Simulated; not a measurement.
Reaction (formal exchange of groups at a C–C bond): `BN=CC` + BH₃ → `BC=NB` + CH₄

Isolated molecules relaxed with PBE0-D4/def2-TZVP; ΔE leaves out vibrations. CCSD(T)/CBS is the MP2 limit (def2-TZVPP, def2-QZVPP) plus CCSD(T) − MP2 in def2-TZVPP, frozen cores. This one scheme is used for every species. Functionals use def2-TZVPP.

CCSD(T)/CBS gives -35.4 kJ/mol.

Problem. Another level gave -34.9 kJ/mol. Which?
A. CAM-B3LYP-D4/def2-TZVPP
B. HF/def2-TZVPP
C. RPA@PBE/def2-TZVPP
D. r2SCAN/def2-TZVPP

Solution. A. CAM-B3LYP-D4 -34.9, r2SCAN -42.4, RPA@PBE/def2-TZVPP -30.8, HF/def2-TZVPP -23.0 kJ/mol.

Largest T1 diagnostic among the species: 0.017.

From PBE to PBE0 (25 % exact exchange), in def2-TZVPP and without D4, ΔE moves by +7.6 kJ/mol. In def2-TZVPP, CCSD(T) changes the Hartree–Fock value by −11.2 kJ/mol (the triples alone add −2.2 kJ/mol) and MP2 changes it by −8.8 kJ/mol.

CCSD(T)/CBS has its own doubt, a few kJ/mol and more with outer-core shells, so smaller differences from it don't rank the levels.

Wall-clock times of runs on species here (4 to 10 atoms): PBE0-D4/def2-TZVPP single point (4 runs), 0.25 to 2.4 s each; PBE0-D4/def2-TZVP vibrational analysis (4 runs), 1.7 s to 1.7 min each. They ran on 2 threads of Arm Neoverse V1 or Arm Neoverse V2 (where recorded). Some hosts were shared with other jobs. The program was a development build.
